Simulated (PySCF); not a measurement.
C2H2N3, doublet (typed; the unrestricted solution is spin-contaminated), geometry from GFN2-xTB. Base run: HF/3-21G (PySCF).

Here is a job for PySCF.
```python
from pyscf import gto, scf

mol = gto.Mole()
mol.atom = '''
    C     1.06191601    0.26909274   -0.16182767
    N     0.07385448    1.12622018    0.12001788
    C    -1.02040177    0.36396522    0.22929074
    N    -0.69854780   -0.89508532    0.02134015
    N     0.57734117   -0.95321610   -0.21830804
    H     2.08494429    0.53499496   -0.31693930
    H    -2.00256471    0.72122596    0.45081097
'''
mol.basis = '3-21g'
mol.spin = 1
mol.verbose = 4
mol.build()

mf = scf.UHF(mol)
mf.kernel()
```

Variants of this job, named by their change:

| change | ΔE vs base (mEh) | fitting functions | dipole (D) |
|---|---|---|---|
| base | 0.000 | - | 1.59 |
| auxbasis = def2-svp-ri | -3.665 | 268 | 1.59 |
| auxbasis = def2-universal-jkfit | 0.190 | 417 | 1.59 |
| exchange = seminumerical (SGX) (with mf = sgx.sgx_fit(mf, auxbasis='def2-universal-jfit'); with mf.with_df.dfj = True) | -0.657 | 267 | 1.60 |
| auxbasis = even-tempered beta=3.0 | 0.237 | 193 | 1.60 |
| auxbasis = even-tempered beta=1.6 | 1.288 | 431 | 1.60 |
| auxbasis = cc-pvtz-ri | 0.010 | 465 | 1.59 |
| auxbasis = cc-pvqz-jkfit | 0.119 | 632 | 1.59 |
| auxbasis = cc-pvtz-jkfit | 0.199 | 455 | 1.59 |
| auxbasis = def2-tzvp-ri | 0.077 | 410 | 1.59 |

A fitting set is made for a task (jfit for Coulomb, jkfit for Coulomb and exchange, ri for correlation) and for a family of orbital bases.

Open shells are given as the SCF converged; they aren't shown to be the lowest states, and a large step between rows can be another state.
